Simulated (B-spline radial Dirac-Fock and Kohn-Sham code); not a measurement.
Level of theory: multi-electron Dirac-Fock with separately optimised hole states, Breit and Lamb-shift corrections added in first order; a radial atomic solver. Free neutral atoms.

Q: Order these X-ray lines by photon energy, lowest first.
A. Pu Lγ6
B. Pu Lγ5
C. Cs Kβ1
D. Md Lβ5
E. Lr Lβ6
F. Bk Lβ3

A: E (20172.7 eV), F (20281.5 eV), B (20700.0 eV), D (21210.1 eV), A (22148.8 eV), C (34980.8 eV).

Values without a named source are computed, but for edge energies of neutral atoms, which are taken from tables.
